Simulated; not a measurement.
Initial-state core-level shifts of neutral lawrencium when its valence configuration changes from [Rn] 5f14 7s2 7p1. Calculated with a radial shooting solver on a logarithmic mesh with Libxc functionals: Dirac Kohn-Sham, PBE, spin-unpolarised, spherical densities, point nucleus; open shells are shared between the two j in proportion to 2j + 1. Shifts are changes of the shell-averaged eigenvalues in eV (positive: less bound).

valence                    2s       3s       3d      6s
5f14 6d0.5 7s2 7p0.5   +1.314   +1.304   +1.306  +1.363
5f13 7s2 7p2           -9.456   -9.819   -9.816  -7.421
5f13 6d1 7s1 7p2       -8.130   -8.513   -8.503  -6.060
5f14 6d1 7s2           +2.484   +2.467   +2.471  +2.579
5f13 6d0.5 7s1 7p2.5   -9.595   -9.965   -9.958  -7.543
5f13 6d1 7s2 7p1       -6.435   -6.825   -6.816  -4.365
5f12 6d2 7s2 7p1      -12.983  -13.829  -13.808  -8.471
5f14 6d2 7p1           +1.289   +1.273   +1.282  +1.454
5f13.5 7s2 7p1.5       -4.660   -4.834   -4.832  -3.710

Time and hardware: 10 timed runs behind this needed 0.26 to 0.3 s of wall time each (median 0.28 s), on one thread (processor not recorded).
